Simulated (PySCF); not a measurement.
CH₇AlO₂Si, SMILES C[SiH2][Al]([OH])[OH]. Atoms are numbered in the order given.

```xyz
12

Si    -0.7486     1.3295     0.0000
C      0.6846     2.5613     0.0000
Al     0.0335    -0.9692     0.0000
O      1.7196    -1.2229     0.0000
O     -1.0979    -2.2418     0.0000
H     -1.6198     1.5685    -1.1989
H     -1.6198     1.5685     1.1989
H      1.3177     2.4173     0.8884
H      0.3161     3.5984     0.0000
H      1.3177     2.4173    -0.8884
H      2.2116    -2.0444     0.0000
H     -0.9603    -3.1891     0.0000
```
Charge 0, spin multiplicity 1.

Coordinates come from a PBE0-D3(BJ)/def2-SVP optimisation. The structure was generated by enumeration; whether it is a known compound was not checked. One conformer was computed; it need not be the lowest.

Level of theory: PBE/def2-TZVP (PySCF).

ESP charges are fitted to the potential on shells at 1.4 to 2.0 van der Waals radii. Atomic charges (e):

| atom | IAO | ESP fit | meta-Löwdin |
|---|---|---|---|
| Si1 | 0.29 | 0.33 | … |
| C2 | -0.70 | -0.55 | -0.57 |
| Al3 | 0.99 | 0.79 | 0.89 |
| O4 | -0.80 | -0.79 | … |
| O5 | -0.80 | -0.83 | … |
| H6 | -0.09 | -0.12 | -0.07 |
| H7 | -0.09 | -0.12 | -0.07 |
| H8 | 0.16 | 0.14 | 0.13 |
| H9 | 0.16 | 0.15 | 0.13 |
| H10 | 0.16 | 0.14 | 0.13 |
| H11 | 0.36 | 0.42 | … |
| H12 | 0.36 | 0.44 | … |

Complete the blanks. (The exact figures need the calculation; the answer reports its results.)


- Si1, meta-Löwdin: 0.23
- O4, meta-Löwdin: -0.75
- O5, meta-Löwdin: -0.75
- H11, meta-Löwdin: 0.34
- H12, meta-Löwdin: 0.34
